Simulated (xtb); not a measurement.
xtb input (GFN-FF):

```bash
xtb mol.xyz --gfnff --opt tight --chrg 0 --uhf 0
```
mol.xyz:
```
3

Be     0.00000000     0.00000000     0.00000000
F     -0.00000000    -0.00000000    -1.38116796
F      0.00000000     0.00000000     1.38116796
```

End of the output:

```
         :::::::::::::::::::::::::::::::::::::::::::::::::::::
         ::                     SUMMARY                     ::
         :::::::::::::::::::::::::::::::::::::::::::::::::::::
         :: total energy              -0.228268350170 Eh    ::
         :: gradient norm              0.000001593017 Eh/a0 ::
         ::.................................................::
         :: bond energy               -0.129566824084 Eh    ::
         :: angle energy               0.000000000000 Eh    ::
         :: torsion energy             0.000000000000 Eh    ::
         :: repulsion energy           0.005841506733 Eh    ::
         :: electrostat energy        -0.104198343260 Eh    ::
         :: dispersion energy         -0.000344689559 Eh    ::
         :: HB energy                  0.000000000000 Eh    ::
         :: XB energy                  0.000000000000 Eh    ::
         :: bonded atm energy          0.000000000000 Eh    ::
         :: external energy            0.000000000000 Eh    ::
         :: add. restraining           0.000000000000 Eh    ::
         :: total charge              -0.000000000000 e     ::
         :::::::::::::::::::::::::::::::::::::::::::::::::::::

           -------------------------------------------------
          |                Property Printout                |
           -------------------------------------------------

molecular dipole:
                 x           y           z       tot (Debye)
 q only:       -0.000      -0.000      -0.000       0.000
           -------------------------------------------------
          |                Geometry Summary                 |
           -------------------------------------------------

      molecular mass/u    :       47.0089894
   center of mass at/Å    :        0.0000000      -0.0000000      -0.0000000
  moments of inertia/u·Å² :        0.1666156E-34   0.8368019E+02   0.8368019E+02
rotational constants/cm⁻¹ :        0.1011768E+37   0.2014531E+00   0.2014531E+00

 * 2 selected distances

     #   Z          #   Z                                           value/Å
     1   4 Be       2   9 F                                       1.4840133 (max)
     1   4 Be       3   9 F                                       1.4840133 (min)

 * 1 distinct bonds (by element types)

   Z      Z             #   av. dist./Å        max./Å        min./Å
   4 Be   9 F           2     1.4840133     1.4840133     1.4840133

optimized geometry written to: xtbopt.xyz

           -------------------------------------------------
          | TOTAL ENERGY               -0.228268350170 Eh   |
          | GRADIENT NORM               0.000001593017 Eh/α |
           -------------------------------------------------
########################################################################
[WARNING] Runtime exception occurred
-1- gfnff_setup: Could not read topology file.
########################################################################

------------------------------------------------------------------------
------------------------------------------------------------------------
 total:
 SCF:
 ANC optimizer:
Note: The following floating-point exceptions are signalling: IEEE_UNDERFLOW_FLAG IEEE_DENORMAL
normal termination of xtb
```
